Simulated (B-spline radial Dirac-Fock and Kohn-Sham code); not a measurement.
Calculated with an atomic code on a B-spline grid, using Dirac-Fock densities.

Q: This computed X-ray form factor belongs to an atom or ion in its tabulated ground configuration. Which?

| sin θ/λ (Å⁻¹) | f₀ |
| --- | --- |
| 0.05 | 14.992 |
| 0.15 | 14.924 |
| 0.45 | 14.343 |
| 0.6 | 13.868 |
| 0.8 | 13.094 |
| 0.9 | 12.665 |
| 1 | 12.217 |
| 2.5 | 6.763 |
| 3.5 | 5.084 |

A: La⁴²⁺, with 15 electrons in [Ne] 3s2 3p3. f₀ tends to the number of electrons as s goes to zero, which the first rows give only roughly, and the rate of fall reflects the nuclear charge, 57.

Q: This computed X-ray form factor belongs to an atom or ion in its tabulated ground configuration. Which?

| sin θ/λ (Å⁻¹) | f₀ |
| --- | --- |
| 0.2 | 48.688 |
| 0.25 | 46.258 |
| 0.3 | 43.702 |
| 0.35 | 41.145 |
| 0.8 | 24.272 |
| 1 | 20.214 |
| 1.8 | 12.509 |
| 5 | 3.722 |
| 6 | 2.870 |

A: Sm⁸⁺, with 54 electrons in [Kr] 4d10 4f4 5s2 5p2. f₀ tends to the number of electrons as s goes to zero, which the first rows give only roughly, and the rate of fall reflects the nuclear charge, 62.

Q: This computed X-ray form factor belongs to an atom or ion in its tabulated ground configuration. Which?

| sin θ/λ (Å⁻¹) | f₀ |
| --- | --- |
| 0.2 | 42.517 |
| 0.4 | 41.120 |
| 0.7 | 37.650 |
| 1 | 33.206 |
| 1.2 | 30.102 |
| 1.6 | 24.408 |
| 2 | 20.029 |
| 4 | 10.361 |
| 5 | 7.562 |

A: Fm⁵⁷⁺, with 43 electrons in [Kr] 4d7. f₀ tends to the number of electrons as s goes to zero, which the first rows give only roughly, and the rate of fall reflects the nuclear charge, 100.

Q: This computed X-ray form factor belongs to an atom or ion in its tabulated ground configuration. Which?

| sin θ/λ (Å⁻¹) | f₀ |
| --- | --- |
| 0.07 | 59.066 |
| 0.09 | 57.994 |
| 0.14 | 54.879 |
| 0.2 | 50.800 |
| 0.34 | 41.754 |
| 0.41 | 38.030 |
| 1.02 | 19.882 |
| 2.11 | 10.322 |
| 3.05 | 6.137 |

A: Sm⁺, with 61 electrons in [Xe] 4f6 6s1. f₀ tends to the number of electrons as s goes to zero, which the first rows give only roughly, and the rate of fall reflects the nuclear charge, 62.

Q: This computed X-ray form factor belongs to an atom or ion in its tabulated ground configuration. Which?

| sin θ/λ (Å⁻¹) | f₀ |
| --- | --- |
| 0.1 | 40.637 |
| 0.15 | 40.191 |
| 0.19 | 39.715 |
| 0.48 | 33.916 |
| 0.6 | 30.902 |
| 0.75 | 27.209 |
| 1.5 | 15.856 |
| 1.89 | 12.882 |
| 5.95 | 3.293 |

A: Dy²⁵⁺, with 41 electrons in [Kr] 4d5. f₀ tends to the number of electrons as s goes to zero, which the first rows give only roughly, and the rate of fall reflects the nuclear charge, 66.
